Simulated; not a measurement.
Isolated molecules relaxed with PBE0-D4/def2-TZVP; ΔE leaves out vibrations. CBS: MP2 limit from def2 TZ/QZ plus the TZ coupled-cluster correction, frozen cores. This one scheme is used for every species. Functionals use def2-TZVPP. One conformer a species, not always the lowest.

Reaction (formal hydrolysis of a C–C bond): `C=COCCCC` + H₂O → `C=COCCO` + `CC`

Question: Is it downhill or uphill in electronic energy at CCSD(T)/CBS, and by how much? (Estimate.)

Answer: the program gave: Uphill: ΔE = +11.0 kcal/mol.

Question: What do these levels give: r2SCAN-D4, B2PLYP, r2SCAN, PBE0, MP2/def2-TZVPP, CCSD(T)/def2-TZVPP? (An estimate is asked.)

Answer: Computed: r2SCAN-D4 8.4, B2PLYP 7.8, r2SCAN 7.9, PBE0 7.8, MP2/def2-TZVPP 11.7, CCSD(T)/def2-TZVPP 10.0 kcal/mol.

Largest T1 diagnostic among the species: 0.012.

In def2-TZVPP, CCSD(T) changes the Hartree–Fock value by +4.8 kcal/mol (the triples alone add +0.5 kcal/mol) and MP2 changes it by +6.5 kcal/mol. From PBE to PBE0 (25 % exact exchange), in def2-TZVPP and without D4, ΔE moves by +0.8 kcal/mol.

Wall times of runs on species here: PBE0-D4/def2-TZVP vibrational analysis (2 runs), 0.8 to 20 s each. They ran on 2 threads (processor not recorded). Development build of the program.
